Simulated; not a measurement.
Input (CCSD(T)/def2-SVPD):

Input:
```yaml
crystal:
  periodic: [false, false, false]
  atoms:
    - {symbol: Be, position_ang: [0.80158953, 0.46523350, 0.95117903]}
    - {symbol: Cl, position_ang: [0.85700303, 0.15872987, -1.01800888]}
    - {symbol: Cl, position_ang: [-1.04561233, -0.26819657, 0.79420205]}
basis:
  gaussian:
    orbitals: def2-SVPD
magnetization: {spin_polarized: true, initial_magnetization: 2}
correlation: {method: ccsd_t, electrons: outside_noble_gas}
output: {forces: true}
```

Output:

```
WARN dft: RAYON_NUM_THREADS=1 ignored (pool sized by the plan → 1); use --threads N
Functional definition: HF
integrals: 0.06 GiB planned
644 factors; integrals over basis functions are off by at most 2.7e-4 eV
mean field: 0.21 GiB planned
mean field evaluation 1: about -25395.5668 eV, gradient 8.6e0 eV
mean field evaluation 2: about -25395.7214 eV, gradient 8.8e0 eV
mean field evaluation 4: about -25396.9431 eV, gradient 1.6e0 eV
mean field evaluation 8: about -25396.9972 eV, gradient 1.6e-1 eV
mean field evaluation 16: about -25396.9982 eV, gradient 1.4e-6 eV
mean field evaluation 32: about -25395.8912 eV, gradient 6.8e0 eV
mean field evaluation 64: about -25395.5403 eV, gradient 6.1e-4 eV
mean field evaluation 96: about -25394.0879 eV, gradient 3.1e-1 eV
mean field evaluation 128: about -25390.8035 eV, gradient 1.0e0 eV
mean field evaluation 160: about -25395.5403 eV, gradient 8.6e-4 eV
mean field evaluation 192: about -25393.8470 eV, gradient 3.5e0 eV
mean field -25396.99821703 eV, -933.3224697723 hartree, gradient 1.3e-6 eV, S^2 2.020619; 9 other end points of the search recorded, 0 dependent functions left out
determinant -25396.99821703 eV, -933.3224697723 hartree, with singles and doubles -25406.03645016 eV, -933.6546187134 hartree
determinant -25395.54034580 eV, -933.2688939925 hartree, with singles and doubles -25404.71254853 eV, -933.6059662259 hartree
determinant -25394.43784876 eV, -933.2283779739 hartree, with singles and doubles -25403.65863942 eV, -933.5672357803 hartree
determinant -25394.08913543 eV, -933.2155629952 hartree, with singles and doubles -25403.22762811 eV, -933.5513964070 hartree
determinant -25394.08582481 eV, -933.2154413322 hartree, with singles and doubles -25403.46093419 eV, -933.5599702471 hartree
determinant -25393.89806732 eV, -933.2085413716 hartree, with singles and doubles -25403.32432326 eV, -933.5549498882 hartree
11 core orbitals not correlated
reference -25396.99821703 eV, -933.3224697723 hartree; 9, 7 occupied and 46, 48 virtual orbitals, 644 factors
densities: 0.28 GiB planned
second order -8.26992467 eV of doubles, -0.00000000 eV of singles
coupled cluster: 0.22 GiB planned
cycle   1  -9.03843895 eV  change   -2.1e-4 eV  update   6.6e-4
cycle   2  -9.03860001 eV  change   -1.6e-4 eV  update   5.3e-4
cycle   3  -9.03856784 eV  change    3.2e-5 eV  update   3.0e-4
cycle   4  -9.03851140 eV  change    5.6e-5 eV  update   1.4e-4
cycle   5  -9.03861127 eV  change   -1.0e-4 eV  update   3.7e-5
cycle   6  -9.03861562 eV  change   -4.3e-6 eV  update   1.5e-5
cycle   7  -9.03859443 eV  change    2.1e-5 eV  update   4.1e-6
cycle   8  -9.03859239 eV  change    2.0e-6 eV  update   9.9e-7
cycle   9  -9.03859247 eV  change   -8.2e-8 eV  update   3.9e-7
cycle  10  -9.03859265 eV  change   -1.8e-7 eV  update   1.5e-7
perturbative correction -0.27180679 eV, -0.0099887154 hartree
the calculation of the forces begins
mean field evaluation 224: about -25396.7767 eV, gradient 6.5e-1 eV
Total energy: -25406.30861647 eV, -933.6646206409 hartree
Atom 0 at     0.801590     0.465234     0.951179 Å, force     0.656947     0.381285     0.779544 eV/Å
Atom 1 at     0.857003     0.158730    -1.018009 Å, force    -0.000111    -0.116961    -0.702532 eV/Å
Atom 2 at    -1.045612    -0.268197     0.794202 Å, force    -0.656836    -0.264323    -0.077012 eV/Å
Dipole moment:    -0.072342    -0.041986    -0.085842 e Å
```
